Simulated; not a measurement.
Reactions of C$_{2}$H$_{7}$NZn (`C[CH2][Zn][NH2]`).

Program: an electronic-structure code. Geometries: PBE0-D4/def2-TZVP. ΔE: electronic, gas phase. CBS: MP2 limit from def2 TZ/QZ plus the TZ coupled-cluster correction, frozen cores. This one scheme is used for every species. For Ga outer-core shells are correlated without core-valence functions, which leaves a few kJ/mol of doubt a bond. Scalar relativity is left out up to krypton. Each species was taken in one conformer, which may not be the lowest.

(1) Order these by ΔE at CCSD(T)/CBS, lowest first. (An estimate is asked.)
A. `C[CH2][Zn][NH2]` + BH₃ → `[BH2][Zn][CH2]C` + NH₃
B. `C[CH2][Zn][NH2]` + `[NH2][GaH2]` → `C[CH2][GaH][NH2]` + `[NH2][ZnH]`
C. `C[CH2][Zn][NH2]` + `CC(N)N` → `[NH2][Zn][NH2]` + `CCC(C)N`
D. `C[CH2][Zn][NH2]` + NH₃ → `[NH2][Zn][NH2]` + `CC`
E. `C[CH2][Zn][NH2]` + `CC=O` → `[NH2][Zn][CH2]C=O` + `CC`
F. `C[CH2][Zn][NH2]` + `N=C=CO` → `CCN=C=CO` + `[NH2][ZnH]`

Largest T1 diagnostic: 0.016, for `[NH2][Zn][CH2]C=O`.

## Answers

(1) C (-15.4 kcal/mol), D (-10.4 kcal/mol), E (-7.6 kcal/mol), B (-3.4 kcal/mol), F (+5.2 kcal/mol), A (+10.2 kcal/mol).

Wall times of runs on species here (4 to 16 atoms): PBE0-D4/def2-TZVP relaxation (15 runs), 2 to 57 s each; PBE0-D4/def2-TZVP vibrational analysis (12 runs), 3.5 s to 4 min each. They ran on 2 to 4 threads of various AMD EPYC, Arm Neoverse and Intel Xeon processors (where recorded). Some hosts were shared, so the times are rough. The program was a development build.
